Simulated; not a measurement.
Reactions of C2H7FSSi (`CSC(F)[SiH3]`).

Computed with an electronic-structure code on PBE0-D4/def2-TZVP structures; ΔE is electronic, products minus reactants. CCSD(T)/CBS is the MP2 limit (def2-TZVPP, def2-QZVPP) plus CCSD(T) − MP2 in def2-TZVPP, frozen cores. This one scheme is used for every species. Functionals use def2-TZVPP. def2 core potentials past Kr. For I outer-core shells are correlated without core-valence functions, which leaves a few kJ/mol of doubt a bond. Each species was taken in one conformer, which may not be the lowest.

| reaction | ωB97X-V (kcal/mol) | PBE0-D4 (kcal/mol) | PBE-D4 (kcal/mol) | HF/CBS(def2) (kcal/mol) |
| --- | --- | --- | --- | --- |
| `CSC(F)[SiH3]` + `C[CH2][Al]([CH3])[F]` → `[CH3][Al]([F])[CH2][SiH3]` + `CSC(C)F` | -14.4 | -14.3 | -13.1 | -15.3 |
| `CSC(F)[SiH3]` + `CC(Cl)I` → `[SiH3]C(Cl)I` + `CSC(C)F` | -3.4 | -3.2 | -2.5 | -3.8 |
| `CSC(F)[SiH3]` + `S[SiH]1CO1` → `[SiH3]S[SiH]1CO1` + `CSCF` | -18.6 | -19.5 | -18.4 | -20.6 |
| `CSC(F)[SiH3]` + `OB(S)S` → `[SiH3]OB(S)S` + `CSCF` | -25.0 | -23.5 | -21.6 | -31.8 |

(1) Give the CCSD(T)/CBS values in the same order. (An estimate is asked.)

Largest T1 diagnostic: 0.013, for `S[SiH]1CO1`.

Answers

(1) The calculation gave: -14.7, -3.8, -19.0, -25.6 kcal/mol.

Wall times of runs on species here (7 to 13 atoms): PBE-D4/def2-TZVPP single point (11 runs), 2.1 to 6 s each; PBE0-D4/def2-TZVP vibrational analysis (5 runs), 94 s to 3.9 min each. They ran on 2 to 4 threads of various AMD EPYC, Arm Neoverse and Intel Xeon processors (where recorded). Some hosts were shared, and the program was a development build.
